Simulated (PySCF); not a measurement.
Screening by computed properties: pick the candidate that meets the target.

Each SMILES stands for a single optimised conformer of the isolated species, non-relativistic unless stated; the electronic structure was computed with PySCF and density fitting.

The conformers computed, where there is a choice (atom-mapped SMILES and torsion angles):
- `[CH2:1]=[P:2]([CH3:3])([CH3:4])[CH2:5][S:6][CH3:7]`: C1–P2–C5–S6 180°, P2–C5–S6–C7 180°
- `[CH2:1]=[CH:2][C@@:3]([CH3:4])([C:5](=[O:6])[Cl:7])[C@@H:8]([CH3:9])[F:10]`: C1–C2–C3–C4 25°, C2–C3–C5–O6 137°, C2–C3–C8–C9 -54°
- `[CH3:1][CH2:2][NH:3][SiH2:4][C@@H:5]([CH3:6])[CH2:7][CH3:8]`: C1–C2–N3–Si4 -84°, C2–N3–Si4–C5 179°, N3–Si4–C5–C6 143°, Si4–C5–C7–C8 61°
- `[CH3:1][C:2](=[O:3])[O:4]/[CH:5]=[C:6](/[CH3:7])[CH:8]([Cl:9])[Cl:10]`: C1–C2–O4–C5 180°, C2–O4–C5–C6 180°, C5–C6–C8–Cl9 120°
- `[CH3:1][C:2]([CH3:3])([CH3:4])[c:5]1[cH:6][c:7]([F:8])[p:9][cH:10][n:11]1`: C1–C2–C5–C6 180°

(1) Wanted: dipole moment below 1.6 D (PBE0/pcSseg-1) and HOMO energy below -7 eV (PBE0/pcSseg-1), at GFN2-xTB geometries. Which candidate meets both?
A. `CC(C)(C)C1=CC(F)=PC=N1`
B. `CC(=O)O/C=C(/C)C(Cl)Cl`
C. `CCN[SiH2][C@@H](C)CC`
D. `C([C@@](C)(C(=O)Cl)[C@@H](C)F)=C`
E. `C=P(C)(C)CSC`

## Answers

(1) D. Computed values:
```csv
species,dipole moment,HOMO energy
CCN[SiH2][C@@H](C)CC,1.08 D,-6.59 eV
C([C@@](C)(C(=O)Cl)[C@@H](C)F)=C,1.45 D,-7.97 eV
CC(=O)O/C=C(/C)C(Cl)Cl,1.67 D,-7.47 eV
CC(C)(C)C1=CC(F)=PC=N1,1.84 D,-7.27 eV
C=P(C)(C)CSC,2.96 D,-5.29 eV
```

Cost: 5 timed runs behind this (PBE0/pcSseg-1 NMR shielding; inputs of 18 to 25 atoms) took 53 s to 3.9 min of wall time each (median 69 s), on one thread of various AMD EPYC, Arm Neoverse and Intel Xeon processors (where recorded). Some hosts were shared with other jobs.
